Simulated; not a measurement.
Consider the formal exchange of groups at a Te–B bond: `CB[TeH]` + `OCF` → `OC(F)[TeH]` + `BC`.

Program: an electronic-structure code. Geometries: PBE0-D4/def2-TZVP. ΔE: electronic, gas phase. CBS: MP2 limit from def2 TZ/QZ plus the TZ coupled-cluster correction, frozen cores. This one scheme is used for every species. DFT in def2-TZVPP. Elements past krypton have def2 core potentials. For Te outer-core shells are correlated without core-valence functions, which leaves a few kJ/mol of doubt a bond. Each species was taken in one conformer, which may not be the lowest.

```tsv
species	B2PLYP energy (Eh)
`CB[TeH]`	-333.77306
`OCF`	-214.92862
`OC(F)[TeH]`	-482.76372
`BC`	-65.89084
```

(1) Work out ΔE.

Largest T1 diagnostic among the species: 0.013.

## Answers

(1) ΔE = (-482.76372) + (-65.89084) − (-333.77306) − (-214.92862) = 0.04712 Eh = +123.7 kJ/mol. CCSD(T)/CBS gives +126.9 kJ/mol.

At CCSD(T), def2-SVP lies +8.6 kJ/mol from the extrapolated value and def2-TZVPP +1.9 kJ/mol. From BLYP to BHLYP (50 % exact exchange), in def2-TZVPP and without D4, ΔE moves by +10.2 kJ/mol. Leaving LDA and LC-ωPBE aside and taking each functional with its dispersion term where it has one, the values, not all of them listed here, spread over 19.9 kJ/mol, from BLYP-D4 to PBE-QIDH.

Wall times of runs on species here (6 to 8 atoms): BLYP-D4/def2-TZVPP single point (4 runs), 0.75 to 2.4 s each; PBE0-D4/def2-TZVP vibrational analysis (4 runs), 24 to 81 s each. They ran on 2 threads of AMD EPYC 9R14 or Intel Xeon 6975P-C (where recorded). Some hosts were shared with other jobs. The program was a development build.
